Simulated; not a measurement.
Values are calculated unless marked as measured or tabulated.
Problem. All-electron atom: Fm in [Rn] 5f12 7s2 (the NIST ground configuration). Level of theory: Dirac Kohn-Sham, PBEsol, spin-unpolarised, spherical densities, finite nucleus; open shells are shared between the two j in proportion to 2j + 1; Fermi nuclear charge, rms radius 5.89 fm (estimated from 0.836 A^(1/3) + 0.57 fm) (a radial shooting solver on a logarithmic mesh with Libxc functionals). Some entries of the table are withheld. Estimate them.

| orbital | occ. | eigenvalue (hartree) | <1/r> (bohr^-1) | <r> (bohr) |
|---|---|---|---|---|
| 1s1/2 | 2 | -5221.822 | (1) | 0.01201 |
| 2s1/2 | 2 | -1007.583 | 37.01 | 0.04949 |
| 2p1/2 | 2 | -976.0749 | 37.09 | 0.03951 |
| 2p3/2 | 4 | -761.3425 | 25.12 | 0.05089 |
| 3s1/2 | 2 | (2) | 13.32 | 0.1294 |
| 3p1/2 | 2 | (3) | 13.25 | 0.1209 |
| 3p3/2 | 4 | (4) | 10.07 | 0.1412 |
| 3d3/2 | 4 | -172.2001 | 9.977 | 0.1211 |
| 3d5/2 | 6 | -162.4840 | 9.396 | 0.1270 |
| 4s1/2 | 2 | -69.49119 | 5.716 | 0.2793 |
| 4p1/2 | 2 | -62.58421 | 5.614 | 0.2760 |
| 4p3/2 | 4 | -48.86025 | 4.523 | 0.3148 |
| 4d3/2 | 4 | -37.93026 | 4.351 | 0.3085 |
| 4d5/2 | 6 | -35.49313 | 4.146 | 0.3196 |
| 4f5/2 | 6 | -21.08453 | 3.908 | 0.3022 |
| 4f7/2 | 8 | -20.40755 | 3.831 | 0.3075 |
| 5s1/2 | 2 | -15.92653 | 2.597 | 0.5675 |
| 5p1/2 | 2 | -13.06386 | 2.487 | 0.5841 |
| 5p3/2 | 4 | -9.50213 | 2.068 | 0.6658 |
| 5d3/2 | 4 | -5.30676 | 1.848 | 0.7280 |
| 5d5/2 | 6 | -4.78027 | 1.765 | 0.7561 |
| 6s1/2 | 2 | -2.18721 | 1.075 | 1.256 |
| 6p1/2 | 2 | (5) | 0.9505 | 1.402 |
| 6p3/2 | 4 | (6) | 0.7614 | 1.697 |
| 5f5/2 | 5.14286 | -0.22015 | 1.228 | 1.103 |
| 7s1/2 | 2 | -0.15014 | 0.3265 | 3.832 |
| 5f7/2 | 6.85714 | -0.14821 | 1.183 | 1.154 |

Solution. 
(1) 1s1/2 <1/r> (bohr^-1): 143.4
(2) 3s1/2 eigenvalue (hartree): -260.8665
(3) 3p1/2 eigenvalue (hartree): -246.0861
(4) 3p3/2 eigenvalue (hartree): -195.5414
(5) 6p1/2 eigenvalue (hartree): -1.33829
(6) 6p3/2 eigenvalue (hartree): -0.80064

Run time: the run behind this took 0.23 s of wall time on one thread (processor not recorded).
